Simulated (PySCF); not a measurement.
**Radial density of Po⁺ (polonium, charge +1)**

BHandHLYP, [Xe] 4f14 5d10 6s2 6p3, high-spin 4S determinant. All numbers are calculated (PySCF 2.14, a scalar-relativistic core potential, in aug-cc-pVTZ-PP with one added diffuse shell each of d, f type with ECP60MDF (6s5p5d3f, 67 functions)). This is the valence pseudo-density: the core potential removes the inner electrons and smooths the orbitals near the nucleus.

```tsv
r (bohr)	4πr²ρ (e/bohr)	4πr²(ρα − ρβ)
0.00563	2.586e-05	0.0000
0.00948	6.614e-05	0.0000
0.0159	0.0001452	0.0000
0.0268	0.0002456	0.0000
0.0451	0.0003407	0.0000
0.0758	0.0004412	0.0000
0.128	0.001823	0.0000
0.215	0.02330	0.0005
0.361	0.6758	0.0143
0.607	12.51	0.2437
1.02	20.37	-0.0400
1.72	5.967	1.0905
2.89	1.644	1.1451
4.86	0.1054	0.0966
8.17	0.0003223	0.0003
```

Energies and moments cover only the electrons outside the core potential. Spin-orbit coupling, which splits the p, d and f shells strongly at this Z, is absent. Spin-orbit coupling is strong in this species (close to jj coupling), so the high-spin LS determinant is a model state, not a physical level.

Question: Where is the radial spin density 4πr²(ρα − ρβ) most negative, and why is it negative at all?

Answer: Around r = 1.02 bohr, down to -0.0400 e/bohr: exchange with the open shell polarises the paired shells in an unrestricted calculation.
